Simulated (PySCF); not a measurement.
## Exercise with solution: oscillator strength and radiative lifetime

In(F)2(Me)(SH2) (CH₅F₂InS), SMILES S.[In]([F])([CH3])[F] (of its parts, which are bonded in the computed structure), neutral, multiplicity 1.

Coordinates come from a B3LYP-D3(BJ)/def2-SVP optimisation. The structure was generated by enumeration; whether it is a known compound was not checked. The def2 effective core potentials stand for the cores of In; spin–orbit coupling is left out.

TDA-PBE0/def2-SVPD run with PySCF puts the first singlet state with f over 0.02 at 6.53 eV (vertical), with the transition dipole (0.144, -1.326, 0.000) in atomic units.

**Question.** Find the oscillator strength, the wavelength and the radiative lifetime that this transition would have in vacuum if emission retraced absorption.

**Answer.** 
|μ|² = 1.7790 au, so |μ| = 3.39 D. ΔE = 6.53/27.211 = 0.2400 hartree. f = (2/3) ΔE |μ|² = 0.285 (the program prints 0.285).
λ = 1239.84/6.53 = 190 nm; ν = 52668 cm⁻¹.
Einstein's coefficient A = 0.6670 ν² f s⁻¹ (ν in cm⁻¹) = 5.3e8 s⁻¹, so τ = 1/A = 1.9 ns. This state is S1. The figure is the radiative limit of this one transition; relaxation, internal conversion, crossing to triplets and a medium change what is measured.
